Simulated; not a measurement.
Results of a calculation; reference values are marked as such.
Problem. The mean radii <r> (bohr) of the occupied orbitals of an atom or ion are listed with their occupations. Level of theory: scalar-relativistic Kohn-Sham, BLYP, spin-polarised, spherical densities, finite nucleus; Fermi nuclear charge, rms radius of each element as measured or else 0.836 A^(1/3) + 0.57 fm (a radial shooting solver on a logarithmic mesh with Libxc functionals).

orbital  occ.      <r>
1s up       1  0.01554
1s down     1  0.01554
2s up       1  0.06535
2s down     1  0.06535
2p up       3  0.05963
2p down     3  0.05962
3s up       1   0.1669
3s down     1   0.1669
3p up       3   0.1686
3p down     3   0.1685
3d up       5   0.1522
3d down     5   0.1522
4s up       1   0.3369
4s down     1   0.3370
4p up       3   0.3495
4p down     3   0.3496
4d up       2   0.3470

Name the element and its charge. Open shells, if any, are filled with parallel spins first.

Solution. Z = 84, polonium, charge +46: Po46+ in [Kr] 4d2. The 1s radius gives Z: for a bare nucleus <r> = (2 gamma + 1)/(2Z) with gamma = sqrt(1 - (Z/c)^2), 0.01536 bohr for Z = 84, and screening makes it slightly larger (0.01554 here). The occupations add up to 38, and the charge is Z minus that.

Timing: the calculation behind this took 0.2 s of wall time on one thread (processor not recorded).
